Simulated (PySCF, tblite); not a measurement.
Isomers of C6H11ClO2Si. Computed values, GFN2-xTB/tblite, gas phase, harmonic and unscaled. Against measured fundamentals such values can be off by several per cent, at times by over 20. Modes of hydrogen on silicon can be 10 to 20 % off. One conformer each.

Electronic energies: PBE0/pcSseg-1 single points on the GFN2-xTB geometries (PySCF, gas phase).

```tsv
SMILES	electronic energy, lowest = 0 (kJ/mol)
CC(=O)O[Si@@H](Cl)CC1CC1	0.0
Cl[Si@@H]1COC[C@H](C2CC2)O1	131.0
CCOC(=O)/C(Cl)=C/[SiH2]C	239.7
Cl[C@H]1CO[Si@H](C2CC2)OC1	117.9
CC(=O)/C(=C/O[SiH3])[C@@H](C)Cl	234.1
```

Problem. How do GFN2-xTB zero-point energies change the relative energies?

Solution. 
| SMILES | ZPE (kJ/mol) | of it from modes above 1550 cm⁻¹ | electronic (kJ/mol) | with ZPE, lowest = 0 (kJ/mol) | lowest mode (cm⁻¹) | rings |
| --- | --- | --- | --- | --- | --- | --- |
| CC(=O)O[Si@@H](Cl)CC1CC1 | 418.8 | 206.9 | 0.0 | 0.0 | 32 | 1 |
| Cl[C@H]1CO[Si@H](C2CC2)OC1 | 426.9 | 193.3 | 117.9 | 126.0 | 21 | 2 |
| Cl[Si@@H]1COC[C@H](C2CC2)O1 | 426.7 | 193.5 | 131.0 | 138.9 | 45 | 2 |
| CC(=O)/C(=C/O[SiH3])[C@@H](C)Cl | 401.1 | 206.2 | 234.1 | 216.4 | 28 | 0 |
| CCOC(=O)/C(Cl)=C/[SiH2]C | 405.0 | 209.9 | 239.7 | 225.9 | 27 | 0 |

The zero-point energies span 25.8 kJ/mol, from `CC(=O)/C(=C/O[SiH3])[C@@H](C)Cl` to `Cl[C@H]1CO[Si@H](C2CC2)OC1`. The order is unchanged.

Problem. And how do the electronic energies of GFN2-xTB itself compare?

Solution. `CC(=O)O[Si@@H](Cl)CC1CC1` 0.0; `Cl[C@H]1CO[Si@H](C2CC2)OC1` 20.1; `Cl[Si@@H]1COC[C@H](C2CC2)O1` 37.0; `CC(=O)/C(=C/O[SiH3])[C@@H](C)Cl` 128.7; `CCOC(=O)/C(Cl)=C/[SiH2]C` 267.4 kJ/mol, lowest = 0. Against the energies above, taken from the same isomer `CC(=O)O[Si@@H](Cl)CC1CC1`, the largest difference is 105.4 kJ/mol.

Problem. What do entropy and thermal enthalpy add at 298.15 K and 1 bar (rigid rotor, harmonic oscillator, one conformer each)?

Solution. 
```csv
SMILES,point group,symmetry number,S (J/(mol K)),H − H(0) (kJ/mol),ZPE + H − H(0) − TS (kJ/mol)
CC(=O)O[Si@@H](Cl)CC1CC1,C1,1,491.1,36.21,308.6
Cl[Si@@H]1COC[C@H](C2CC2)O1,C1,1,437.4,31.00,327.3
CC(=O)/C(=C/O[SiH3])[C@@H](C)Cl,C1,1,494.8,37.81,291.3
CCOC(=O)/C(Cl)=C/[SiH2]C,C1,1,500.2,38.17,294.0
```

Not tabulated: `Cl[C@H]1CO[Si@H](C2CC2)OC1` (lowest mode only 21 cm⁻¹).

Wall-clock times with 21 atoms in the input: PBE0/pcSseg-1 NMR shielding in PySCF (5 runs), 37 s to 2.8 min each. They ran on one thread of various Arm Neoverse and Intel Xeon processors. Each time covers all that its run computed. The hosts were shared with other jobs.
